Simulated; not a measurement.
All-electron atom: the thulium ion Tm3+ in [Xe] 4f12.

Method: scalar-relativistic Kohn-Sham, PBEsol, spin-polarised, spherical densities, finite nucleus; open shells are filled with parallel spins first (spin-orbit coupling, left out, can overturn this in heavy ions); Fermi nuclear charge, rms radius 5.2256 fm; computed with a radial shooting solver on a logarithmic mesh with Libxc functionals.

Energy parts (eV):
total: -368989.37
kinetic: 400953.07
electron-nucleus: -904801.64
Hartree: 142473.81
exchange-correlation: -7614.61

Orbitals (lengths in bohr, moments of r in powers of bohr; r(90%) holds 90 % of the orbital's charge):
[
 {"orbital": "1s up", "occ.": "1", "eigenvalue (eV)": "-59285.25", "<1/r>": "79.04", "r(90%)": "0.0363", "<r^4>": "8.088e-07"},
 {"orbital": "1s down", "occ.": "1", "eigenvalue (eV)": "-59285.25", "<1/r>": "79.04", "r(90%)": "0.0363", "<r^4>": "8.088e-07"},
 {"orbital": "2s up", "occ.": "1", "eigenvalue (eV)": "-10031.08", "<1/r>": "18.42", "r(90%)": "0.132", "<r^4>": "0.0001250"},
 {"orbital": "2s down", "occ.": "1", "eigenvalue (eV)": "-10031.05", "<1/r>": "18.42", "r(90%)": "0.132", "<r^4>": "0.0001250"},
 {"orbital": "2p up", "occ.": "3", "eigenvalue (eV)": "-8863.198", "<1/r>": "16.96", "r(90%)": "0.123", "<r^4>": "0.00009547"},
 {"orbital": "2p down", "occ.": "3", "eigenvalue (eV)": "-8863.175", "<1/r>": "16.96", "r(90%)": "0.123", "<r^4>": "0.00009546"},
 {"orbital": "3s up", "occ.": "1", "eigenvalue (eV)": "-2281.192", "<1/r>": "6.796", "r(90%)": "0.324", "<r^4>": "0.004703"},
 {"orbital": "3s down", "occ.": "1", "eigenvalue (eV)": "-2280.260", "<1/r>": "6.798", "r(90%)": "0.324", "<r^4>": "0.004698"},
 {"orbital": "3p up", "occ.": "3", "eigenvalue (eV)": "-1927.436", "<1/r>": "6.339", "r(90%)": "0.330", "<r^4>": "0.004978"},
 {"orbital": "3p down", "occ.": "3", "eigenvalue (eV)": "-1926.505", "<1/r>": "6.341", "r(90%)": "0.330", "<r^4>": "0.004973"},
 {"orbital": "3d up", "occ.": "5", "eigenvalue (eV)": "-1489.922", "<1/r>": "6.007", "r(90%)": "0.311", "<r^4>": "0.003894"},
 {"orbital": "3d down", "occ.": "5", "eigenvalue (eV)": "-1489.208", "<1/r>": "6.009", "r(90%)": "0.311", "<r^4>": "0.003887"},
 {"orbital": "4s up", "occ.": "1", "eigenvalue (eV)": "-477.0169", "<1/r>": "2.875", "r(90%)": "0.715", "<r^4>": "0.1137"},
 {"orbital": "4s down", "occ.": "1", "eigenvalue (eV)": "-475.1402", "<1/r>": "2.875", "r(90%)": "0.715", "<r^4>": "0.1138"},
 {"orbital": "4p up", "occ.": "3", "eigenvalue (eV)": "-360.6059", "<1/r>": "2.628", "r(90%)": "0.768", "<r^4>": "0.1506"},
 {"orbital": "4p down", "occ.": "3", "eigenvalue (eV)": "-358.7641", "<1/r>": "2.627", "r(90%)": "0.768", "<r^4>": "0.1508"},
 {"orbital": "4d up", "occ.": "5", "eigenvalue (eV)": "-205.9085", "<1/r>": "2.325", "r(90%)": "0.857", "<r^4>": "0.2322"},
 {"orbital": "4d down", "occ.": "5", "eigenvalue (eV)": "-204.1055", "<1/r>": "2.323", "r(90%)": "0.858", "<r^4>": "0.2332"},
 {"orbital": "4f up", "occ.": "7", "eigenvalue (eV)": "-36.5514", "<1/r>": "1.756", "r(90%)": "1.27", "<r^4>": "1.400"},
 {"orbital": "4f down", "occ.": "5", "eigenvalue (eV)": "-34.9354", "<1/r>": "1.743", "r(90%)": "1.30", "<r^4>": "1.522"},
 {"orbital": "5s up", "occ.": "1", "eigenvalue (eV)": "-84.3108", "<1/r>": "1.102", "r(90%)": "1.73", "<r^4>": "3.926"},
 {"orbital": "5s down", "occ.": "1", "eigenvalue (eV)": "-83.4698", "<1/r>": "1.096", "r(90%)": "1.74", "<r^4>": "3.994"},
 {"orbital": "5p up", "occ.": "3", "eigenvalue (eV)": "-56.5798", "<1/r>": "0.9270", "r(90%)": "2.05", "<r^4>": "7.660"},
 {"orbital": "5p down", "occ.": "3", "eigenvalue (eV)": "-55.9747", "<1/r>": "0.9212", "r(90%)": "2.07", "<r^4>": "7.832"}
]

The highest occupied level is 4f down at -34.935 eV. Summed over all electrons, <r^2> = 32.76 bohr^2, which gives a Langevin (diamagnetic) susceptibility term of -25.9 x 10^-6 cm^3/mol. The spin density at the nucleus is 0.355 e/bohr^3 (1s 0.005, 2s -0.590, 3s -7.060, 4s 1.912, 5s 6.088). The electron density at the nucleus is 1.001e+06 e/bohr^3 (large components only).

Cost: the calculation behind this took 0.34 s of wall time on one thread (processor not recorded).
